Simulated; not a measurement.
One start relaxed at several levels (unnamed code in def2-TZVP with def2 ECPs; PBE unrestricted, r2SCAN unrestricted, B3LYP (VWN5) unrestricted, PBE0 unrestricted): [WF5]+, multiplicity 1.

```xyz
6

W      0.0030     0.0085    -0.0022
F      1.1767    -0.7176     1.1469
F     -1.1558     0.7499    -1.1249
F      0.1258     1.5880     0.8296
F      1.0862    -0.4031    -1.3602
F     -1.2358    -1.2257     0.5107
```
Charge +1, spin multiplicity 1.

Bonds are judged by distance (1.2 times the sum of covalent radii, 1.32 for bridging hydrogen, 1.5 where pieces are held stiffly; atoms across a flat four-ring of two O, N, S or halogen bridges, and doubly bridged s-block atoms, are not joined).

| level | first stationary point | lowering from it (kcal/mol) | final structure | point group | F–W bonds (Å) | lowest mode (cm⁻¹) | rough cost (core-s, shared machine) |
|---|---|---|---|---|---|---|---|
| PBE | minimum | 0.0 | same bonds, trigonal bipyramidal | D3h | 1.800 to 1.828 | 110 | 300 |
| r2SCAN | minimum | 0.0 | same bonds, trigonal bipyramidal | D3h | 1.786 to 1.813 | 110 | 400 |
| B3LYP (VWN5) | minimum | 0.0 | same bonds, trigonal bipyramidal | D3h | 1.790 to 1.816 | 112 | 500 |
| PBE0 | minimum | 0.0 | same bonds, trigonal bipyramidal | D3h | [?] | [?] | 500 |

### Question
Estimate the withheld PBE0 entries.

### Answer

- PBE0, F–W bonds (Å): 1.777 to 1.804
- PBE0, lowest mode (cm⁻¹): 111

No other multiplicity that converged ends lower. At the end point <S²> = 0.00. Spin–orbit coupling is left out, which matters for heavy atoms.
